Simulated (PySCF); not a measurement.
H₂O₂S₂, SMILES OSSO. Heavy atoms are numbered as in [OH:1][S:2][S:3][OH:4]. Hydrogens are named by the atom that carries them.

Geometry optimised at B3LYP-D3(BJ)/def2-SVP. Other conformers were not sampled.

Calculation: PBE0/def2-TZVPD in PySCF.

Mulliken values depend strongly on the basis, most of all with diffuse functions as here. ESP charges are fitted to the potential on shells at 1.4 to 2.0 van der Waals radii. Atomic charges (e), one atom of each kind:

```csv
atom,meta-Löwdin,ESP fit,Mulliken,IAO
O1 (OH),-0.62,-0.44,-0.42,?
S2,0.28,0.06,0.08,?
H on O1,0.35,0.38,0.33,?
```

Task: What belongs in the gaps? (Estimate from the structure and the level; the computed values follow.)

Result: 
- O1 (OH), IAO: -0.68
- S2, IAO: 0.31
- H on O1, IAO: 0.37
